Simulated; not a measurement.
Reactions of CH$_{5}$AlFN (`FC[NH][AlH2]`).

Calculated with an electronic-structure code (gas phase, PBE0-D4/def2-TZVP geometries, no zero-point term in ΔE). CCSD(T)/CBS is the MP2 limit (def2-TZVPP, def2-QZVPP) plus CCSD(T) − MP2 in def2-TZVPP, frozen cores. This one scheme is used for every species. Functionals use def2-TZVPP. Elements past krypton have def2 core potentials. For Sn outer-core shells are correlated without core-valence functions, which leaves a few kJ/mol of doubt a bond. Each species was taken in one conformer, which may not be the lowest. Close contacts that the SMILES don't draw, and that count in the energies: S···Al 2.50 Å in `[AlH2][O]CS[SiH3]`.

| reaction | CCSD(T)/CBS(def2) (kcal/mol) |
| --- | --- |
| `FC[NH][AlH2]` + CH₃OH → `C[O][AlH2]` + `NCF` | ? |
| `FC[NH][AlH2]` + `[CH3][AlH][SH]` → `[CH3][AlH][S]CF` + `[NH2][AlH2]` | ? |
| `FC[NH][AlH2]` + `C=CCO[SiH3]` → `C=CC[O][AlH2]` + `FCN[SiH3]` | -0.2 |
| `FC[NH][AlH2]` + `C[SiH2]B[SiH3]` → `C[SiH2][B]([AlH2])[SiH3]` + `NCF` | 22.1 |
| `FC[NH][AlH2]` + `N=C(N)O` → `N=C(O)[NH][AlH2]` + `NCF` | -4.3 |
| `FC[NH][AlH2]` + `OCS[SiH3]` → `[AlH2][O]CS[SiH3]` + `NCF` | -16.2 |
| `FC[NH][AlH2]` + `C[SiH](O)F` → `C[SiH](F)[O][AlH2]` + `NCF` | ? |
| `FC[NH][AlH2]` + `[CH3][SnH2][SiH3]` → `[CH3][SnH]([AlH2])[SiH3]` + `NCF` | 11.1 |
| `FC[NH][AlH2]` + `CCO` → `CCOCF` + `[NH2][AlH2]` | -1.7 |

(1) Fill in the missing values. (Estimate.)

Largest T1 diagnostic: 0.014, for `N=C(O)[NH][AlH2]`.

Results:

(1) Computed: `FC[NH][AlH2]` + CH₃OH → `C[O][AlH2]` + `NCF`: -10.7 kcal/mol; `FC[NH][AlH2]` + `[CH3][AlH][SH]` → `[CH3][AlH][S]CF` + `[NH2][AlH2]`: +3.2 kcal/mol; `FC[NH][AlH2]` + `C[SiH](O)F` → `C[SiH](F)[O][AlH2]` + `NCF`: -17.6 kcal/mol.

Wall-clock times of runs on species here (6 to 15 atoms): PBE0-D4/def2-TZVPP single point (22 runs), 0.9 to 5.5 s each; CCSD(T)/def2-TZVPP single point (22 runs), 6.5 s to 19 min each. They ran on 2 to 4 threads of various Arm Neoverse and Intel Xeon processors (where recorded). Some hosts were shared with other jobs. The program was a development build.
